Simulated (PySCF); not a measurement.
## InAt: one state, many levels of theory

State: ¹Σ⁺ (singlet), closed shell. Set-up: basis In cc-pVDZ-PP with ECP28, At cc-pVDZ-PP with ECP60; scalar-relativistic core potentials; PySCF 2.14. De refers to In + At in their high-spin ground configurations, without counterpoise correction. A positive dipole means In(−)At(+).

| Level | Re (Å) | ωe (cm⁻¹) | De (eV) | μ (D) | CPU s a point (SCF and correlation, without the integrals) |
| --- | --- | --- | --- | --- | --- |
| RHF | 2.913 | 146 | 2.35 | -4.04 | 0.037 |
| RHF-MP2 | 2.880 | 156 | 3.23 | n/a | 0.066 |
| RHF-SCS-MP2 | 2.892 | 153 | 3.11 | n/a | n/a |
| RHF-CCSD | 2.891 | 153 | 3.04 | n/a | n/a |
| RHF-CCSD(T) | 2.890 | 153 | 3.11 | n/a | 1.2 |
| PBE | 2.896 | 149 | 3.53 | -3.21 | 0.51 |
| BP86 | 2.898 | 148 | 3.50 | -3.27 | 0.39 |
| r²SCAN | 2.873 | 154 | 3.44 | -3.25 | 0.72 |
| r²SCANh | 2.868 | 155 | 3.40 | -3.32 | 0.73 |
| B3LYP | 2.906 | 147 | 3.32 | -3.51 | 0.56 |
| PBE0 | 2.874 | 153 | 3.41 | -3.43 | 0.87 |
| LC-ωPBE | 2.839 | 159 | 3.13 | -3.50 | 0.73 |

(1) Which functional lies closest to RHF-CCSD(T) in De, which farthest, and by how much do they differ from it?

(2) What does a quarter of exact exchange do here, going from PBE to PBE0?

(3) What does the step from GGA to meta-GGA do here, going from PBE to r²SCAN?

Correlated steps freeze 8 core orbitals. Correlated levels converge slowly with the basis: in double zeta they bind strong bonds too weakly, by up to about 1 eV, and carry superposition errors of some tenths. These are scalar-relativistic numbers at best; spin–orbit coupling would shift them, the dissociation energy most. Where the molecule has an RHF reference, its open-shell atoms are computed with UHF.

The whole job (state search and all levels along the bond) took about 1.4 min on 1 thread of Arm Neoverse V2 (shared host), peak memory 0.5 GiB.

Results:

(1) Closest is LC-ωPBE (-5.1 pm in Re, +3.9 % in ωe, +0.02 eV in De against RHF-CCSD(T) in the same basis), farthest PBE (+0.6 pm in Re, -2.6 % in ωe, +0.42 eV in De). CCSD(T) converges more slowly with the basis than the functionals do and binds too weakly in this one, so the order can change at the basis-set limit.

(2) PBE0 less PBE: -2.2 pm in Re, +2.7 % in ωe, -0.12 eV in De. Exact exchange removes part of the self-interaction that spreads semilocal densities, and in most molecules shortens and stiffens the bond and lowers De.

(3) r²SCAN less PBE: -2.3 pm in Re, +3.4 % in ωe, -0.09 eV in De.
